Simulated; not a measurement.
The numbers below are computed, except where a source is named.
Dispersion coefficients C6 (hartree bohr^6) between ground-configuration atoms and ions, from the Casimir-Polder integral (3/pi) of alpha_A(iw) alpha_B(iw). Code: a radial shooting solver on a logarithmic mesh with Libxc functionals. Model: scalar-relativistic Kohn-Sham, exchange-only LDA, spin-polarised, spherical densities, finite nucleus; open shells are filled with parallel spins first (spin-orbit coupling, left out, can overturn this in heavy ions); Fermi nuclear charge, rms radius of each element as measured or else 0.836 A^(1/3) + 0.57 fm. Response by self-consistent Sternheimer equations with the Hartree and adiabatic exchange-only LDA kernel, the relativistic mass of each level held fixed and spin-orbit coupling left out. For heavy and open-shell atoms this level of theory can miss by tens of per cent.

C6,Xe,Be+,Ar+,Sc3+,Ag
Xe,331.8,,,,
Be+,121.5,56.96,,,
Ar+,102.6,33.48,33.53,,
Sc3+,38.36,11.14,13.33,5.837,
Ag,355.8,149.9,104.5,37.71,414.3

Static polarisabilities (bohr^3): Xe ([Xe]) 30.69, Be+ ([He] 2s1) 21.36, Ar+ ([Ne] 3s2 3p5) 7.332, Sc3+ ([Ar]) 2.189, Ag ([Kr] 4d10 5s1) 51.30. The combination rule 2 Ca Cb / ((alpha_b/alpha_a) Ca + (alpha_a/alpha_b) Cb) gives 31.32 for Ag-Sc3+, against 37.71 from the integral.

Timing: 5 timed runs behind this took 0.24 to 2.6 s of wall time each (median 0.96 s), on one thread (processor not recorded).
